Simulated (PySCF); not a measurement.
One averaged value for each set of equivalent atoms, non-relativistic, isolated molecule, one conformer. PBE0/pcSseg-1 with gauge-including orbitals; geometry: GFN2-xTB; PySCF 2.14.

δ = σ(ref) − σ, references computed at the same level: ¹H, ¹³C vs TMS. Acid and N–H amide carbonyl carbons lie up to 10 ppm further downfield in solution (hydrogen bonding). Shifts are as computed. Against solution values, carbons near 30 ppm lie about +3 ppm off and those near 130 ppm about +5 ppm. Of 1211 compounds with measured shifts, 218 miss one by over three times the rms of a fit or turn the order of signals round; such compounds aren't used in these exercises. Groups on amide-type nitrogens are kept apart (slow C–N rotation). OH and NH positions are gas-phase values without hydrogen bonding to other molecules.

(1) Order these molecules by the shift of their most deshielded carbon-bound hydrogen, lowest δ first.
A. CCn1ncc(C=O)n1
B. C=C(O[SiH2]O)C(=O)O
C. CC(C)(C)C(N)=O
D. CC(=O)c1cnn(C)n1
E. O=Cc1cc(=O)cco1
F. CC[SiH2]C(=O)/C=C\F

(2) Order these molecules by the shift of their most shielded carbon-bound hydrogen, lowest δ first.
A. C=C(O[SiH2]O)C(=O)O
B. CCn1ncc(C=O)n1
C. FC(F)C(F)(F)C(F)(F)F
D. CC(=O)c1cnn(C)n1
E. CC(C)(C)C(N)=O

(3) How many ¹³C and ¹H signals does each give (equivalence by symmetry and fast rotation, but not about amide C–N or C=N bonds)? `CC(=O)c1cnn(C)n1`, `CC(C)(C)C(N)=O`, `FC(F)C(F)(F)C(F)(F)F`, `CC[SiH2]C(=O)/C=C\F`, `O=Cc1cc(=O)cco1`, `CCn1ncc(C=O)n1`, `C=C(O[SiH2]O)C(=O)O`

Results:

(1) C (1.14 ppm, hydrogen on a methyl carbon), B (6.09 ppm, hydrogen on a β carbon of a C=C–C=O unit), F (7.56 ppm, hydrogen on a β carbon of a C=C–C=O unit), D (8.18 ppm, hydrogen on an aromatic CH next to a ring nitrogen), E (9.96 ppm, hydrogen on an aldehyde carbonyl carbon), A (10.38 ppm, hydrogen on an aldehyde carbonyl carbon).

(2) E (1.14 ppm, hydrogen on a methyl carbon), B (1.54 ppm, hydrogen on a methyl carbon), D (2.67 ppm, hydrogen on a methyl carbon α to a carbonyl), A (5.71 ppm, hydrogen on a β carbon of a C=C–C=O unit), C (6.30 ppm, hydrogen on an sp3 CH bonded to 2 F).

(3) CC(=O)c1cnn(C)n1: 5 C, 3 H; CC(C)(C)C(N)=O: 3 C, 3 H; FC(F)C(F)(F)C(F)(F)F: 3 C, 1 H; CC[SiH2]C(=O)/C=C\F: 5 C, 5 H; O=Cc1cc(=O)cco1: 6 C, 4 H; CCn1ncc(C=O)n1: 5 C, 4 H; C=C(O[SiH2]O)C(=O)O: 3 C, 5 H.

Cost: 7 timed runs behind this (PBE0/pcSseg-1 NMR shielding; inputs of 11 to 18 atoms) took 22 s to 1.9 min of wall time each (median 27 s), on one thread of Arm Neoverse V1 or Intel Xeon at 2.5 GHz (where recorded). Some hosts were shared with other jobs.
